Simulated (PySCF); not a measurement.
How methods differ on the ionisation energy of Pu⁷⁵⁺

Pu⁷⁵⁺ [Ar] 3d1 (2D) → Pu⁷⁶⁺ [Ar] (1S), as a difference of total energies. All numbers are calculated (PySCF 2.14, no relativity, point nucleus, in an uncontracted even-tempered set (16 s from 25 bohr⁻², ratio 2.5; 10 p from 33 bohr⁻², ratio 2.5; 7 d from 33 bohr⁻², ratio 2.5; 4 f from 110 bohr⁻², ratio 2.7; 3 g from 170 bohr⁻², ratio 2.7)). Correlated levels: outer shells: [Ne] frozen; virtual orbitals above 40 to 60 times the deepest correlated orbital energy dropped. The calculations carry no spin-orbit coupling.

| method | ionisation energy (eV) |
| --- | --- |
| UHF | 9471.7 |
| LDA | 9471.6 |
| PBE | 9473.9 |
| PBE0 | 9473.7 |
| r2SCAN | 9475.4 |
| M06 | 9470.7 |
| M06-2X | 9475.5 |
| MP2 (outer shells) | 9469.9 |
| SCS-MP2 (outer shells) | 9469.9 |

A first-order spin-orbit estimate (lowest level to lowest level, LS coupling) adds 124.2 eV.

All relativistic terms are absent from these numbers, so their closeness to the reference says little about the methods.

First order in ζ underestimates the shift of j = l − 1/2 levels at high Z.

For comparison: 9700 ± 100 eV (theoretical estimate listed by NIST; NIST Atomic Spectra Database, ionization energies).
